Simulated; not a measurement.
Reaction (substitution at a C–O bond): `S=COCS` + `[OH][AlH2]` → `[AlH2][O]C=S` + `OCS`

Isolated molecules relaxed with PBE0-D4/def2-TZVP; ΔE leaves out vibrations. CBS: MP2 limit from def2 TZ/QZ plus the TZ coupled-cluster correction, frozen cores. This one scheme is used for every species. DFT in def2-TZVPP. One conformer a species, not always the lowest.

Problem. Is it downhill or uphill in electronic energy at CCSD(T)/CBS, and by how much? (Estimate.)

Solution. The calculation gave: Uphill: ΔE = +21.4 kJ/mol.

Problem. What do these levels give: PBE-D4, PBE0-D4, ωB97M-V, SCS-MP2/def2-TZVPP, HF/def2-QZVPP, MP2/CBS(def2)? (Estimate.)

Solution. The calculation gave: PBE-D4 23.7, PBE0-D4 19.5, ωB97M-V 20.6, SCS-MP2/def2-TZVPP 23.4, HF/def2-QZVPP 6.4, MP2/CBS(def2) 25.0 kJ/mol.

Largest T1 diagnostic among the species: 0.018.

From PBE to PBE0 (25 % exact exchange), in def2-TZVPP and without D4, ΔE moves by −4.1 kJ/mol. In def2-TZVPP, CCSD(T) changes the Hartree–Fock value by +15.2 kJ/mol (the triples alone add +3.3 kJ/mol) and MP2 changes it by +18.7 kJ/mol.

Wall-clock times of runs on species here (5 to 9 atoms): PBE-D4/def2-TZVPP single point (4 runs), 0.7 to 1.5 s each on 2 to 4 threads; PBE0-D4/def2-TZVP vibrational analysis (3 runs), 22 to 35 s each on 2 threads. They ran on AMD EPYC 9R45 or Intel Xeon Platinum 8488C (where recorded). Some hosts were shared, and the program was a development build.
